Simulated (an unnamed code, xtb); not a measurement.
# C5H7FSi: which of two isomers lies lower

Structure X: `FC1=C[C@@H]([SiH3])C=C1`, a singlet. Structure Y: `FC1=CCC=C1[SiH3]`, a singlet. Both are isolated molecules in the gas phase, relaxed with B3LYP-D3(BJ)/def2-SVP.

Which of the two would you expect CCSD(T)/def2-SVP + ΔMP2/def2-TZVPP electronic energies to favour?

Not settled: CCSD(T)/def2-SVP + ΔMP2/def2-TZVPP gives E(Y) − E(X) = +1.06 kcal/mol, but this leans on the basis-set step: CCSD(T) alone gives −0.07 kcal/mol.

The same difference at several levels:

| level | geometry | E(Y) − E(X) (kcal/mol) | departure from the last row (kcal/mol) | job, with rough time for the two |
| --- | --- | --- | --- | --- |
| GFN2-xTB | GFN2-xTB | +1.89 | +0.83 | optimisation |
| HF/STO-3G | GFN2-xTB | −4.46 | −5.53 | single point, 2 s |
| r2SCAN-D4/def2-SVP | GFN2-xTB | +0.81 | −0.26 | single point, 14 s |
| B3LYP-D3(BJ)/def2-SVP | B3LYP-D3(BJ)/def2-SVP | +0.46 | −0.60 | optimisation, 2.3 min |
| HF/def2-SVP | B3LYP-D3(BJ)/def2-SVP | −1.93 | −3.00 | part of the CCSD(T) run |
| MP2/def2-SVP | B3LYP-D3(BJ)/def2-SVP | +1.47 | +0.40 | part of the CCSD(T) run |
| CCSD(T)/def2-SVP | B3LYP-D3(BJ)/def2-SVP | −0.07 | −1.13 | single point |
| CCSD(T)/def2-SVP + ΔMP2/def2-TZVPP | B3LYP-D3(BJ)/def2-SVP | +1.06 |  | single point, 3.9 min |

As drawn, both hold the same kinds of bond in the same numbers.

HF/STO-3G, HF/def2-SVP put the two in the other order. B3LYP-D3(BJ)/def2-SVP, CCSD(T)/def2-SVP find them nearly level. The largest departure from CCSD(T)/def2-SVP + ΔMP2/def2-TZVPP is that of HF/STO-3G, 5.53 kcal/mol. The last row adds to CCSD(T) the change of the MP2 difference between the two basis sets, here +1.13 kcal/mol.

With thermal terms from frequencies at re-optimised GFN2-xTB minima (ideal gas, soft modes damped towards free rotors, one conformer each, 298.15 K, 1 atm): on the last row, ΔE + ΔZPE = +0.75, ΔH = +0.94, ΔG = +0.45 kcal/mol.

The correlated steps freeze 11 core orbitals. Mirror images aren't counted in ΔG. Run with the unnamed code, xtb 6.7.1; the last row on 2 threads of AMD EPYC (Zen 3) on a shared host.
